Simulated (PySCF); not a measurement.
**Po: ionisation energy**

Po [Xe] 4f14 5d10 6s2 6p4 (3P) → Po+ [Xe] 4f14 5d10 6s2 6p3 (4S), as a difference of total energies. All numbers are calculated (PySCF 2.14, a scalar-relativistic core potential, in aug-cc-pVQZ-PP with one added diffuse shell each of s, p, d, f, g type with ECP60MDF (8s8p6d4f3g, 117 functions)). Correlated levels: valence: 5s2 5p6 5d10 frozen. The calculations carry no spin-orbit coupling.

| method | ionisation energy (eV) |
| --- | --- |
| UHF | 7.265 |
| LDA | 8.611 |
| PBE | 8.308 |
| PBE0 | 8.287 |
| r2SCAN | 8.257 |
| B2PLYP | 8.283 |
| wB97M-V | 8.332 |
| CAM-B3LYP | 8.495 |
| MP2 (valence) | 7.997 |
| SCS-MP2 (valence) | 8.074 |

**Question.** How much does correlation contribute at MP2 (valence)?

**Answer.** 7.997 − (7.265) = 0.732 eV, measured against UHF.

Spin-orbit coupling is strong in these open shells (close to jj coupling). The scalar numbers leave it out and a first-order estimate fails, so it can dominate the gap to the real levels.

Errors of the correlated levels include the incompleteness of this basis and the frozen core.

For comparison: 8.418 eV (measured; NIST Atomic Spectra Database, ionization energies).
